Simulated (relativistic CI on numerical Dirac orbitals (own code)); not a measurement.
# Energy levels of No LXVI

Computed by Dirac-Coulomb-Breit CI, KLI orbitals optimised for each configuration, a model potential for QED, unscaled Slater integrals (own radial code, finite nucleus).

Configurations in the expansion (outside the closed core [Ar] 3d10): 4s2 4p6 4d, 4s2 4p6 4f, 4s2 4p5 4d2, 4s2 4p5 4d 4f, 4s 4p6 4d2, 4s 4p6 4d 4f, 4s2 4p6 5s, 4s2 4p6 5p, 4p6 4d3, 4p5 4d4, 4p5 4d3 4f, 4s 4p6 4f2, 4s 4p5 4f3, 4p6 4f3. Double excitations out of closed p, d and f shells are left out; levels of such configurations are missing from the list, as are those of other unlisted configurations, and high levels can miss mixing partners.

The lowest level is 4s2 4p6 4d 2D_3/2, with 100 % of that term; Hund's rules for 4s2 4p6 4d give 2D with J = 3/2, in agreement.

| No. | Configuration | Term | J | E (Ry) | % | Landé g | jj configuration (%) |
| --- | --- | --- | --- | --- | --- | --- | --- |
| 1 | 4s2 4p6 4d | 2D | 3/2 | 0.0000 | 100 | 0.788 | 4d3/2 (100) |
| 2 | 4s2 4p6 4d | 2D | 5/2 | 7.5476 | 100 | 1.190 | 4d5/2 (100) |
| 3 | 4p5 4d2(3F) | 4D° | 3/2 | 19.0593 | 35 | 0.945 | 4p3/2^3 4d3/2^2 (100) |
| 4 | 4p5 4d2(3F) | 4D° | 1/2 | 19.3151 | 78 | 0.175 | 4p3/2^3 4d3/2^2 (97) |
| 5 | 4p5 4d2(3F) | 4F° | 5/2 | 19.5091 | 32 | 1.000 | 4p3/2^3 4d3/2^2 (99) |
| 6 | 4p5 4d2(3F) | 2G° | 7/2 | 19.6163 | 35 | 1.016 | 4p3/2^3 4d3/2^2 (100) |
| 7 | 4p5 4d2(1S) | 2P° | 3/2 | 20.6752 | 35 | 1.313 | 4p3/2^3 4d3/2^2 (99) |
| 8 | 4p5 4d2(3F) | 4D° | 5/2 | 26.2410 | 47 | 1.269 | 4p3/2^3 4d3/2 4d5/2 (99) |
| 9 | 4p5 4d2(3F) | 4G° | 9/2 | 26.5813 | 69 | 1.164 | 4p3/2^3 4d3/2 4d5/2 (100) |
| 10 | 4p5 4d2(3F) | 4F° | 7/2 | 26.7103 | 42 | 1.240 | 4p3/2^3 4d3/2 4d5/2 (98) |
| 11 | 4p5 4d2(3F) | 4D° | 3/2 | 26.9677 | 47 | 1.096 | 4p3/2^3 4d3/2 4d5/2 (99) |
| 12 | 4p5 4d2(3P) | 4P° | 5/2 | 27.0074 | 37 | 1.199 | 4p3/2^3 4d3/2 4d5/2 (99) |
| 13 | 4p5 4d2(1G) | 2H° | 11/2 | 27.1159 | 75 | 1.126 | 4p3/2^3 4d3/2 4d5/2 (100) |
| 14 | 4p5 4d2(3F) | 2G° | 7/2 | 27.1898 | 45 | 1.067 | 4p3/2^3 4d3/2 4d5/2 (99) |
| 15 | 4p5 4d2(3P) | 2S° | 1/2 | 27.4615 | 35 | 1.623 | 4p3/2^3 4d3/2 4d5/2 (100) |
| 16 | 4p5 4d2(1G) | 2F° | 7/2 | 27.7655 | 33 | 1.123 | 4p3/2^3 4d3/2 4d5/2 (99) |
| 17 | 4p5 4d2(3P) | 4D° | 5/2 | 27.8020 | 46 | 1.233 | 4p3/2^3 4d3/2 4d5/2 (99) |
| 18 | 4p5 4d2(3P) | 4S° | 3/2 | 27.9817 | 38 | 1.462 | 4p3/2^3 4d3/2 4d5/2 (99) |
| 19 | 4p5 4d2(1G) | 2G° | 9/2 | 28.0596 | 65 | 1.090 | 4p3/2^3 4d3/2 4d5/2 (100) |
| 20 | 4p5 4d2(1G) | 2F° | 5/2 | 28.4771 | 50 | 0.878 | 4p3/2^3 4d3/2 4d5/2 (61) |
| 21 | 4p5 4d2(3F) | 2D° | 3/2 | 29.5602 | 46 | 0.865 | 4p3/2^3 4d3/2 4d5/2 (98) |
| 22 | 4p5 4d2(3P) | 2P° | 1/2 | 30.1911 | 74 | 0.630 | 4p3/2^3 4d3/2 4d5/2 (96) |
| 23 | 4s2 4p6 4f | 2F° | 5/2 | 32.2407 | 61 | 0.865 | 4f5/2 (61) |
| 24 | 4s2 4p6 4f | 2F° | 7/2 | 32.6112 | 81 | 1.155 | 4f7/2 (81) |
| 25 | 4p5 4d2(3F) | 4G° | 11/2 | 34.0830 | 75 | 1.216 | 4p3/2^3 4d5/2^2 (100) |
| 26 | 4p5 4d2(1D) | 2D° | 5/2 | 34.4464 | 53 | 1.206 | 4p3/2^3 4d5/2^2 (100) |
| 27 | 4p5 4d2(3F) | 4F° | 9/2 | 34.6580 | 51 | 1.201 | 4p3/2^3 4d5/2^2 (100) |
| 28 | 4p5 4d2(1D) | 2F° | 7/2 | 35.0476 | 47 | 1.231 | 4p3/2^3 4d5/2^2 (92) |
| 29 | 4p5 4d2(1D) | 2P° | 1/2 | 35.1474 | 59 | 1.100 | 4p3/2^3 4d5/2^2 (100) |
| 30 | 4p5 4d2(1S) | 2P° | 3/2 | 36.2990 | 55 | 1.281 | 4p3/2^3 4d5/2^2 (100) |
| 31 | 4p5 4d2(3F) | 2F° | 7/2 | 36.5896 | 42 | 1.151 | 4p3/2^3 4d5/2^2 (88) |
| 32 | 4p5 4d2(3P) | 2P° | 3/2 | 37.4688 | 56 | 1.276 | 4p3/2^3 4d5/2^2 (98) |
| 33 | 4p5 4d2(3F) | 2D° | 5/2 | 37.7044 | 57 | 1.161 | 4p3/2^3 4d5/2^2 (97) |
| 34 | 4s2 4p5 4d 4f | 4G | 5/2 | 48.4294 | 83 | 0.621 | 4p3/2^3 4d3/2 4f5/2 (99) |
| 35 | 4s2 4p5 4d 4f | 2I | 11/2 | 49.2722 | 47 | 0.964 | 4p3/2^3 4d3/2 4f5/2 (100) |
| 36 | 4s2 4p5 4d 4f | 4G | 7/2 | 49.3417 | 37 | 0.880 | 4p3/2^3 4d3/2 4f5/2 (96) |
| 37 | 4s2 4p5 4d 4f | 4F | 3/2 | 49.5575 | 35 | 0.849 | 4p3/2^3 4d3/2 4f5/2 (99) |
| 38 | 4s2 4p5 4d 4f | 4D | 1/2 | 49.6188 | 63 | 0.304 | 4p3/2^3 4d3/2 4f5/2 (98) |
| 39 | 4s2 4p5 4d 4f | 4H | 9/2 | 49.7220 | 31 | 0.916 | 4p3/2^3 4d3/2 4f5/2 (100) |
| 40 | 4s2 4p5 4d 4f | 2D | 5/2 | 49.7340 | 29 | 1.019 | 4p3/2^3 4d3/2 4f5/2 (97) |
| 41 | 4s2 4p5 4d 4f | 2F | 7/2 | 49.9828 | 31 | 1.019 | 4p3/2^3 4d3/2 4f5/2 (99) |
| 42 | 4s2 4p5 4d 4f | 4F | 3/2 | 50.2741 | 68 | 0.595 | 4p3/2^3 4d3/2 4f5/2 (93) |
| 43 | 4s2 4p5 4d 4f | 4F | 5/2 | 50.3845 | 34 | 0.911 | 4p3/2^3 4d3/2 4f5/2 (95) |
| 44 | 4s2 4p5 4d 4f | 2H | 9/2 | 50.7679 | 39 | 0.991 | 4p3/2^3 4d3/2 4f5/2 (98) |
| 45 | 4s2 4p5 4d 4f | 4G | 7/2 | 50.9045 | 32 | 0.956 | 4p3/2^3 4d3/2 4f5/2 (97) |
| 46 | 4s2 4p5 4d 4f | 4P | 1/2 | 50.9894 | 47 | 1.839 | 4p3/2^3 4d3/2 4f5/2 (93) |
| 47 | 4s2 4p5 4d 4f | 2D | 5/2 | 51.4827 | 33 | 1.114 | 4p3/2^3 4d3/2 4f5/2 (98) |
| 48 | 4s2 4p5 4d 4f | 2P | 3/2 | 51.5713 | 28 | 1.235 | 4p3/2^3 4d3/2 4f5/2 (94) |
| 49 | 4s2 4p5 4d 4f | 4D | 7/2 | 51.7626 | 27 | 1.150 | 4p3/2^3 4d3/2 4f7/2 (97) |
| 50 | 4s2 4p5 4d 4f | 2H | 11/2 | 52.0266 | 38 | 1.137 | 4p3/2^3 4d3/2 4f7/2 (99) |
| 51 | 4s2 4p5 4d 4f | 4F | 9/2 | 52.1608 | 39 | 1.192 | 4p3/2^3 4d3/2 4f7/2 (96) |
| 52 | 4s2 4p5 4d 4f | 4I | 13/2 | 52.3616 | 50 | 1.101 | 4p3/2^3 4d3/2 4f7/2 (94) |
| 53 | 4s2 4p5 4d 4f | 4D | 7/2 | 52.4528 | 31 | 1.174 | 4p3/2^3 4d3/2 4f7/2 (97) |
| 54 | 4s2 4p5 4d 4f | 2F | 5/2 | 52.4575 | 41 | 1.058 | 4p3/2^3 4d3/2 4f7/2 (94) |
| 55 | 4s2 4p5 4d 4f | 2G | 9/2 | 52.6247 | 35 | 1.061 | 4p3/2^3 4d3/2 4f7/2 (97) |
| 56 | 4s2 4p5 4d 4f | 4G | 9/2 | 52.9414 | 33 | 1.093 | 4p3/2^3 4d3/2 4f7/2 (95) |
| 57 | 4s2 4p5 4d 4f | 2F | 5/2 | 52.9652 | 52 | 0.955 | 4p3/2^3 4d3/2 4f7/2 (96) |
| 58 | 4s2 4p5 4d 4f | 2P | 3/2 | 53.0846 | 26 | 1.263 | 4p3/2^3 4d3/2 4f7/2 (96) |
| 59 | 4s2 4p5 4d 4f | 2G | 7/2 | 53.0850 | 41 | 1.035 | 4p3/2^3 4d3/2 4f7/2 (95) |
| 60 | 4s2 4p5 4d 4f | 4H | 11/2 | 53.2248 | 38 | 1.068 | 4p3/2^3 4d3/2 4f7/2 (95) |
| 61 | 4s2 4p5 4d 4f | 2G | 7/2 | 53.2987 | 29 | 1.097 | 4p3/2^3 4d3/2 4f7/2 (96) |
| 62 | 4s2 4p5 4d 4f | 2D | 3/2 | 53.4163 | 48 | 0.994 | 4p3/2^3 4d3/2 4f7/2 (91) |
| 63 | 4s2 4p5 4d 4f | 4P | 5/2 | 53.5174 | 35 | 1.310 | 4p3/2^3 4d3/2 4f7/2 (99) |
| 64 | 4s2 4p5 4d 4f | 2P | 1/2 | 53.6415 | 50 | 1.074 | 4p3/2^3 4d3/2 4f7/2 (93) |
| 65 | 4s2 4p5 4d 4f | 4F | 5/2 | 57.0076 | 31 | 1.159 | 4p3/2^3 4d5/2 4f5/2 (98) |
| 66 | 4s2 4p5 4d 4f | 4F | 7/2 | 57.1244 | 40 | 1.128 | 4p3/2^3 4d5/2 4f5/2 (97) |
| 67 | 4s2 4p5 4d 4f | 4P | 3/2 | 57.1361 | 40 | 1.468 | 4p3/2^3 4d5/2 4f5/2 (99) |
| 68 | 4s2 4p5 4d 4f | 4H | 11/2 | 57.3070 | 43 | 1.099 | 4p3/2^3 4d5/2 4f5/2 (98) |
| 69 | 4s2 4p5 4d 4f | 4G | 9/2 | 57.4448 | 41 | 1.153 | 4p3/2^3 4d5/2 4f5/2 (95) |
| 70 | 4s2 4p5 4d 4f | 2F | 5/2 | 57.5606 | 37 | 1.055 | 4p3/2^3 4d5/2 4f5/2 (94) |

Energies count from the lowest computed level; ° marks odd parity. Percentages are summed over parent terms; the parents shown are those of the largest component, closed shells are left out there. Filled j subshells are mostly left out of the jj labels.

The mean weight of the leading LS term, summed over parents, in these 70 levels is 47 %, and that of the leading jj configuration (from the same eigenvectors) 96 %, so jj coupling describes them better and the LS labels are nominal.

At this charge energies of transitions that change n are usually good to better than 1 %, and those within a shell (Δn = 0) to a few per cent.

LS names give the leading component of a level, which can be under half, so a name can repeat, a term be missing and a line seem to break the LS rules.

The calculation behind this took 1.7 s of wall time on one thread of Arm Neoverse V2. The host was shared with other jobs, which can slow a run.
